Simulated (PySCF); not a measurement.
**Question.** Give a PBE0-D3(BJ)/def2-SVP geometry of `COC1[S][In]([CH3])([CH3])<-[S]=1` (InMe2(S2COMe)).

**Answer.** 
```xyz
17
C4H9InOS2 angstrom
In     1.483   -0.069    0.404
C      1.691   -0.135    2.545
H      2.450    0.587    2.879
H      1.993   -1.140    2.873
H      0.726    0.121    3.004
C      2.684   -0.493   -1.331
H      2.074   -0.334   -2.232
H      3.032   -1.536   -1.312
H      3.560    0.170   -1.368
S     -0.112    1.925   -0.191
C     -1.276    0.698   -0.391
O     -2.471    1.114   -0.747
C     -3.523    0.183   -0.941
S     -0.953   -0.959   -0.157
H     -4.398    0.776   -1.230
H     -3.263   -0.534   -1.734
H     -3.723   -0.372   -0.011
```

Orientation and origin are arbitrary. Atoms count from 1 in this order. The 2 C–O bonds span 1.315 Å (C11–O12) to 1.418 Å (O12–C13), a spread of 0.103 Å. Of the pairs four or more bonds apart, S14···H16 is among the closest relative to their van der Waals radii: 2.83 Å, 94 % of the sum of Bondi's values. In1 (indium bonded to 2 C and 2 S) has angles from 69.4° to 137.9°. S10 (sulfur bonded to C and In) is bent (angle 83.9°).

Bonds between heavy atoms (Å): In1–C2 2.153, In1–C6 2.152, In1–S10 2.622, In1–S14 2.653, S10–C11 1.703, C11–O12 1.315, C11–S14 1.704, O12–C13 1.418.

Theory: PySCF 2.14.0, PBE0-D3(BJ)/def2-SVP geometry optimisation, gas phase, def2 core potentials past Kr.

PBE0-D3(BJ)/def2-SVP frequencies: not computed here. One conformer, not necessarily the lowest (C2–In1–S10–C11 -102°, C2–In1–S14–C11 103°, In1–S10–C11–O12 180°, S10–C11–O12–C13 180°, S10–C11–S14–In1 0°).

Time: 3.8 min of wall time; peak memory 0.75 GiB. Hardware: an Arm Neoverse V1 with one thread, shared host with 32 logical CPUs at a one-minute load of 19. These figures are those of the optimisation.
